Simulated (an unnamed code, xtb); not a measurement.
## Two isomers of C4H2BrNO3

We compare a, `O=C(O)c1cnoc1Br`, a singlet, with b, `O=C(O)c1ncc(Br)o1`, a singlet. Both are isolated molecules in the gas phase, relaxed with B3LYP/def2-SVP; the shapes shown needn't be the lowest conformers.

a (Å):

```xyz
11

C     0.9213    2.6390    3.0412
C     0.8347    1.3403    2.3508
C    -0.3868    0.7092    1.9589
C     1.7835    0.4387    1.9184
Br    3.6384    0.4116    1.9909
N    -0.1906   -0.4351    1.3627
O    -0.0469    3.2985    3.3374
O     2.1835    3.0167    3.3089
O     1.1961   -0.6058    1.3377
H     2.1287    3.8770    3.7596
H    -1.3989    1.0853    2.1100
```

b (Å):

```
atom    x (Å)    y (Å)    z (Å)
   C   1.1183   2.8727   3.4492
   C   0.8381   1.5986   2.7398
   C   0.1146  -0.3051   2.1379
   C   1.0029   0.1285   1.1869
  Br   1.6216  -0.6109  -0.4004
   N   0.0299   0.6527   3.1155
   O   0.6065   3.1839   4.4918
   O   2.0094   3.6270   2.7830
   O   1.4696   1.3390   1.5598
   H   2.1365   4.4352   3.3086
   H  -0.4508  -1.2340   2.1639
```

Quicker runs give these differences E(b) − E(a): GFN2-xTB −22.8 kcal/mol; HF/STO-3G −9.7 kcal/mol (at GFN2-xTB geometries); r2SCAN-D4/def2-SVP −21.5 kcal/mol (at GFN2-xTB geometries).

Problem. Estimate E(b) − E(a) at the level CCSD(T)/def2-SVP + ΔMP2/def2-TZVPP.

Solution. Calculated at CCSD(T)/def2-SVP + ΔMP2/def2-TZVPP: E(b) − E(a) = −18.6 kcal/mol, so structure b lies lower.

The same difference at several levels:

```
                             level        geometry  E(b) − E(a) (kcal/mol)  departure from the last row (kcal/mol)  job, with rough time for the two
                          GFN2-xTB        GFN2-xTB                     −22.8                                    −4.2                      optimisation
                         HF/STO-3G        GFN2-xTB                      −9.7                                    +8.9              single point, 0.79 s
                r2SCAN-D4/def2-SVP        GFN2-xTB                     −21.5                                    −2.9               single point, 5.5 s
                    B3LYP/def2-SVP  B3LYP/def2-SVP                     −21.3                                    −2.7                optimisation, 47 s
                       HF/def2-SVP  B3LYP/def2-SVP                     −24.5                                    −5.9           part of the CCSD(T) run
                      MP2/def2-SVP  B3LYP/def2-SVP                     −22.5                                    −3.9           part of the CCSD(T) run
                  CCSD(T)/def2-SVP  B3LYP/def2-SVP                     −20.6                                    −2.0                      single point
CCSD(T)/def2-SVP + ΔMP2/def2-TZVPP  B3LYP/def2-SVP                     −18.6                                                     single point, 3.4 min
```

As drawn, b has 1 C∷N, 1 C∷O in place of 1 C∷C, 1 N∷O (∷ is an aromatic bond).

The levels shown agree on the order. The largest departure from CCSD(T)/def2-SVP + ΔMP2/def2-TZVPP is that of HF/STO-3G, 8.9 kcal/mol. The last row adds to CCSD(T) the change of the MP2 difference between the two basis sets, here +2.0 kcal/mol.

With thermal terms from frequencies at re-optimised GFN2-xTB minima (ideal gas, soft modes damped towards free rotors, one conformer each, 298.15 K, 1 atm): the zero-point term adds +0.1 kcal/mol; ΔH is −18.5 and ΔG −18.7 kcal/mol.

The correlated steps freeze 17 core orbitals; the filled d shell of Br is correlated, in a basis made for valence electrons. Codes used: unnamed code, xtb 6.7.1; the last row on 4 threads of Arm Neoverse V1 on a shared host.

Wall-clock times with 11 atoms in the input: unnamed code (10 runs), 0.39 to 87 s each. They ran on 4 threads of Arm Neoverse V1. The machines were shared with other jobs. The unnamed code was a development build.
